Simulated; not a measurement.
Ionisation ladder of silver, from Ag22+ to Ag43+. Each ion is in the ground configuration listed by NIST, and IE = E(next ion) - E(this ion). All-electron calculation, scalar-relativistic Kohn-Sham, exchange-only LDA, spin-polarised, spherical densities, point nucleus; open shells are filled with parallel spins first (spin-orbit coupling, left out, can overturn this in heavy ions). Program: a radial shooting solver on a logarithmic mesh with Libxc functionals.

species  configuration  E (hartree)  IE, Delta-SCF (eV)  -e(HOMO) (eV)     HOMO  <r> HOMO (bohr)  IE, NIST (eV)       kind  error (eV)
Ag22+         [Ar] 3d7  -5055.85293              1079.0         1046.1  3d down            0.321           1082     theory        -3.0
Ag23+         [Ar] 3d6  -5016.19954              1146.1         1112.7  3d down            0.316           1149     theory        -2.9
Ag24+         [Ar] 3d5  -4974.08023              1234.9         1199.8    3d up            0.310           1231     theory        +3.9
Ag25+         [Ar] 3d4  -4928.69681              1306.7         1270.9    3d up            0.306           1308     theory        -1.3
Ag26+         [Ar] 3d3  -4880.67535              1379.8         1343.4    3d up            0.302           1382     theory        -2.2
Ag27+         [Ar] 3d2  -4829.97002              1453.9         1417.0    3d up            0.298           1460     theory        -6.1
Ag28+         [Ar] 3d1  -4776.53850              1529.1         1491.7    3d up            0.294           1535     theory        -5.9
Ag29+             [Ar]  -4720.34345              1758.8         1725.5       3p            0.326           1747  semi-emp.       +11.8
Ag30+     [Ne] 3s2 3p5  -4655.70864              1826.4         1793.2  3p down            0.323           1811  semi-emp.       +15.9
Ag31+     [Ne] 3s2 3p4  -4588.59127              1893.2         1860.5  3p down            0.321           1888  semi-emp.        +5.2
Ag32+     [Ne] 3s2 3p3  -4519.01824              1982.0         1947.3    3p up            0.318           1979  semi-emp.        +3.0
Ag33+     [Ne] 3s2 3p2  -4446.18178              2052.3         2017.7    3p up            0.315           2077  semi-emp.       -24.7
Ag34+     [Ne] 3s2 3p1  -4370.76015              2121.9         2087.8    3p up            0.313           2131  semi-emp.        -9.1
Ag35+         [Ne] 3s2  -4292.78105              2298.3         2268.6       3s            0.321           2302  semi-emp.        -3.7
Ag36+         [Ne] 3s1  -4208.31909              2374.5         2344.3    3s up            0.319         2372.0  semi-emp.        +2.5
Ag37+             [Ne]  -4121.05957              5607.8         5512.9       2p            0.115           5558  semi-emp.       +49.8
Ag38+     [He] 2s2 2p5  -3914.97550              5800.3         5705.8  2p down            0.114           5753  semi-emp.       +47.3
Ag39+     [He] 2s2 2p4  -3701.81850              5989.7         5897.3  2p down            0.113           5966  semi-emp.       +23.7
Ag40+     [He] 2s2 2p3  -3481.70068              6250.9         6151.2    2p up            0.112           6170  semi-emp.       +80.9
Ag41+     [He] 2s2 2p2  -3251.98273              6452.6         6353.2    2p up            0.111           6551  semi-emp.       -98.4
Ag42+     [He] 2s2 2p1  -3014.85586              6650.9         6553.8    2p up            0.110           6785  semi-emp.      -134.1
Ag43+         [He] 2s2  -2770.43872              7076.1         7003.7       2s            0.127           7082  semi-emp.        -5.9

Reference values: NIST Atomic Spectra Database (exp. = measured, semi-emp. = semi-empirical, theory = theoretical value adopted there). Errors are taken from the NIST values before rounding. The ionisation energy per charge of the ion left behind rises most, in proportion, at Ag37+ ([Ne]), from 64.174 to 147.57 eV. Against the entries that are not theoretical the mean signed error is 0.0 % and the largest -2.0 %. Open shells are spherical and high-spin; term and fine-structure splittings are not resolved. Nuclear size, the Breit interaction and QED, all absent here, shift the 1s and 2s values of heavy ions.

Run times: 23 timed runs behind this took 0.04 to 0.12 s of wall time each (median 0.09 s), on one thread (processor not recorded).
